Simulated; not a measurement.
Caution: the restricted solution is unstable towards spin-unrestricted or complex orbitals, so a lower solution exists and this singlet may not be the ground state.  By single points with CAM-B3LYP-D3(BJ)/def2-SVP it is the lowest of the spin states computed. Its broken-symmetry solution at this geometry lies 0.53 eV below the relaxed state of multiplicity 3.

Z-matrix (Å, degrees):
```
C
C 1 1.4263
C 1 1.4263 2 120.30
C 3 1.4406 1 121.06 2 -179.99
C 4 1.4023 3 118.56 1 -179.99
H 5 1.0982 4 119.76 3 179.99
C 5 1.4135 6 118.30 4 180.00
C 7 1.3845 5 120.40 6 -180.00
H 7 1.1004 8 120.28 5 -180.00
H 8 1.1006 7 120.93 9 0.00
C 8 1.4281 10 118.74 7 180.00
C 11 1.4079 8 121.26 10 0.01
H 12 1.1013 11 119.07 8 0.00
C 12 1.4079 13 119.07 11 -180.00
C 14 1.4281 12 121.26 13 0.00
C 15 1.3845 14 120.33 12 -179.99
H 16 1.1004 15 120.28 14 179.99
H 15 1.1006 16 120.93 17 -0.01
C 16 1.4135 17 119.32 15 180.00
H 19 1.0982 16 118.30 17 0.01
C 19 1.4023 20 119.76 16 -180.00
C 1 1.4518 2 119.85 21 0.00
C 22 1.4263 1 119.85 2 179.99
C 22 1.4263 23 120.30 1 180.00
C 23 1.4406 22 121.06 24 180.00
C 25 1.4023 23 118.56 22 -179.98
H 26 1.0982 25 119.76 23 179.99
C 26 1.4135 27 118.30 6 -179.95
C 28 1.3845 26 120.40 27 -180.00
H 28 1.1004 29 120.28 26 180.00
H 29 1.1006 28 120.93 30 0.00
C 29 1.4281 31 118.74 28 180.00
C 32 1.4079 29 121.26 31 0.00
H 33 1.1013 32 119.07 29 0.01
C 33 1.4079 34 119.07 32 180.00
C 35 1.4281 33 121.26 34 0.00
C 36 1.3845 35 120.33 33 180.00
H 37 1.1004 36 120.28 35 -179.99
H 36 1.1006 37 120.93 38 0.01
C 37 1.4135 38 119.32 36 180.00
H 40 1.0982 37 118.30 38 -0.01
C 40 1.4023 41 119.76 20 0.01
```
Charge 0, multiplicity 1.

Question: What HOMO, HOMO–LUMO gap, dipole moment, <S²> of the broken-symmetry singlet, total energy, fall of the energy when the singlet is solved spin-unrestricted and LUMO does CAM-B3LYP-D3(BJ)/def2-SVP // PBE-D3(BJ)/def2-SVP give?

Answer: 
The HOMO comes out as -5.57 eV and the HOMO–LUMO gap comes out as 3.56 eV. The dipole moment is 0.00 D. The <S²> of the broken-symmetry singlet comes out as 0.730, the total energy comes out as -1074.1701 Ha and the fall of the energy when the singlet is solved spin-unrestricted is 0.097 eV. The LUMO is -2.01 eV.
